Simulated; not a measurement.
Input:

Input:
```yaml
crystal:
  periodic: [false, false, false]
  atoms:
    - {symbol: Se, position_ang: [-0.90749070, -0.00375848, 0.70316520]}
    - {symbol: Se, position_ang: [0.90749070, 0.00375848, -0.70316520]}
    - {symbol: H, position_ang: [-1.85026188, -0.03139265, -0.43895857]}
    - {symbol: H, position_ang: [1.85026188, 0.03139265, 0.43895857]}
basis:
  gaussian:
    orbitals: def2-TZVPD
hamiltonian:
  xc: {name: PBE}
total_charge: 1
magnetization: {spin_polarized: true, initial_magnetization: 1}
output: {forces: true}
```

Which total energy does the run end on?

-4803.29057 Eh (PBE/def2-TZVPD). The basis has 132 functions.
